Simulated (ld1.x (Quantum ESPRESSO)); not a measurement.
Values are calculated unless marked as measured or tabulated.
Hardness and transferability of assorted potentials

Generated with ld1.x 7.5 (TM, RRKJ, ultrasoft, PAW), atompaw 4.2 or ONCVPSP 4.0.1. The cutoff is in Ry: for ld1.x and atompaw files where the sum of valence levels is converged to 10 mRy in a Bessel basis, for ONCV files where the hardest occupied wave has 1 mHa per electron of residual kinetic energy. The error is the largest all-electron minus pseudo excitation energy over each file’s own test configurations (ionisations up to +4, promotions, holes and added fractions of an electron), all of which were solved. The labels leave out finer settings (local radius, basis sizes, second energies), which also bear on the numbers. Spin-polarised tests are not counted. The rows are a selection from randomly drawn settings: files with unsolved tests, undetermined cutoffs or missed reference levels are left out.

```tsv
element	potential	cutoff (Ry)	largest error (meV)	bound ghosts
Sc	TM, BP86, scalar-relativistic, rc 2.55/3.80/1.95/3.70 (spdf), local s, core correction no, reference 3d1 4s1.75 4p0.25	50	+566	none
Te	TM, LDA (PZ), scalar-relativistic, rc 1.35/2.10 (sp), local p, core correction no, reference 5s2 5p2	70	+127	none
I	TM, PBE, non-relativistic, rc 1.90/2.15/1.35 (spd), local s, core correction yes, reference 4d10 5s1 5p6	110	-594	none
Ta	TM semilocal, PBE, scalar-relativistic, rc 2.60/3.40/2.85 (spd), local p, core correction yes, reference 5d3 6s1 6p1	21	-92	none
```

Problem. Fill in the row for Ru: TM, PBE, scalar-relativistic, rc 2.05/2.65/2.25 (spd), local s, core correction yes, reference 4d7 5s0 5p0.

Solution. cutoff 40 Ry, largest error -667 meV, bound ghosts: none.

Problem. Fill in the row for U: TM, PBEsol, scalar-relativistic, rc 3.35/1.75/2.35/1.95 (spdf), local s, core correction yes, reference 5f3 6p6 6d1 7s2 7p0.

Solution. cutoff 80 Ry, largest error -499 meV, bound ghosts: none.

Timing: 6 timed runs behind this took 1 to 2.6 s of wall time each (median 1.6 s), on one thread (processor not recorded).
